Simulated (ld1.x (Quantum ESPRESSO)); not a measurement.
**Pseudopotential generation for zinc (Zn): RRKJ, PBE, scalar-relativistic.**

Zn, norm-conserving RRKJ (Kleinman–Bylander form), made with ld1.x (Quantum ESPRESSO) 7.5 (PBE, scalar-relativistic). Core [Ar], reference 3d10 4s2 4p0. Waves: 4s (bound): rc 2.15 bohr; 4p (bound, empty): rc 2.70 bohr; 3d (bound): rc 1.40 bohr. Local part: all-electron potential smoothed inside 1.40 bohr (lloc = -1). Core correction: Bessel-smoothed model core inside 0.75 bohr.

All-electron outer shells of the reference configuration (PBE, scalar-relativistic, ld1.x):

```
shell  level (eV)  outermost node (bohr)  outermost maximum (bohr)
   3s     -129.23                   0.28                      0.59
   3p      -83.40                   0.25                      0.59
   3d      -10.14                      –                      0.57
   4s       -5.98                   0.85                      2.09
   4p       -1.12                   0.92                      3.08
```

Problem. Is a potential produced?

Solution. No. ld1.x (Quantum ESPRESSO) 7.5 stopped with "compute_phi: phi has nodes before r_c": the RRKJ expansion in Bessel functions gave a pseudo-wave with a node inside its radius. Before that it printed "This function has    1 nodes for 0 < r <    2.168".

Cost: the run behind this lasted 0.07 s of wall time on one thread (processor not recorded).
